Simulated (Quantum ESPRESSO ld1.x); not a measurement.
Species: neutral californium. Configuration: [Xe] 4f14 5d10 5f11 6s1 6p6 7s2 (not the ground configuration). Calculated with ld1.x of Quantum ESPRESSO 7.5: Dirac Kohn-Sham, relativistic LDA (MacDonald-Vosko exchange, VWN5 correlation), spin-unpolarised, spherical densities, point nucleus; open shells are shared between the two j in proportion to 2j + 1.

Normalised radial functions P(r) = r R(r) (large component), r in bohr:

r           7s1/2    5f7/2
0.001634   0.0313   0.0000
0.001932   0.0339   0.0000
0.002286   0.0363   0.0000
0.002683   0.0383   0.0000
0.003173   0.0401   0.0000
0.003754   0.0414   0.0000
0.004441   0.0418   0.0000
0.005211   0.0411   0.0000
0.006164   0.0390   0.0000
0.007292   0.0352   0.0000
0.008626   0.0292   0.0001
0.01012    0.0212   0.0002
0.01197    0.0105   0.0003
0.01417   -0.0026   0.0006
0.01676   -0.0175   0.0011
0.01966   -0.0322   0.0019
0.02326   -0.0465   0.0033
0.02752   -0.0574   0.0059
0.03255   -0.0617   0.0102
0.0382    -0.0571   0.0169
0.04519   -0.0412   0.0283
0.05345   -0.0141   0.0461
0.06323    0.0210   0.0729
0.0742     0.0550   0.1095
0.08778    0.0807   0.1618
0.1038     0.0845   0.2289
0.1228     0.0589   0.3079
0.1441     0.0087   0.3865
0.1705    -0.0560   0.4580
0.2017    -0.1069   0.4974
0.2386    -0.1157   0.4810
0.28      -0.0717   0.3958
0.3312     0.0181   0.2263
0.3918     0.1145  -0.0147
0.4635     0.1669  -0.2967
0.5439     0.1423  -0.5614
0.6434     0.0384  -0.7881
0.7611    -0.1047  -0.9270
0.9004    -0.2239  -0.9660
1.057     -0.2651  -0.9213
1.25      -0.2098  -0.8142
1.479     -0.0663  -0.6756
1.749      0.1264  -0.5313
2.052      0.3113  -0.4047
2.428      0.4666  -0.2918
2.872      0.5566  -0.2025
3.397      0.5736  -0.1355
3.987      0.5290  -0.0890
4.716      0.4362  -0.0548
5.579      0.3210  -0.0318
6.6        0.2088  -0.0171
7.745      0.1220  -0.0087
9.162      0.0598  -0.0038
10.84      0.0247  -0.0015
12.82      0.0084  -0.0005
15.04      0.0025  -0.0001
17.8       0.0005  0.0000

7s1/2: eigenvalue -4.209 eV, 6 radial nodes at r = 0.0137, 0.0573, 0.148, 0.321, 0.674, 1.57 bohr, <r> = 3.88 bohr, 90 % of the charge inside 5.75 bohr. 5f7/2: eigenvalue -3.390 eV, 1 radial node at r = 0.388 bohr, <r> = 1.25 bohr, 90 % of the charge inside 2.05 bohr.

Cost: the calculation behind this took 0.91 s (wall time) on one thread (processor not recorded).
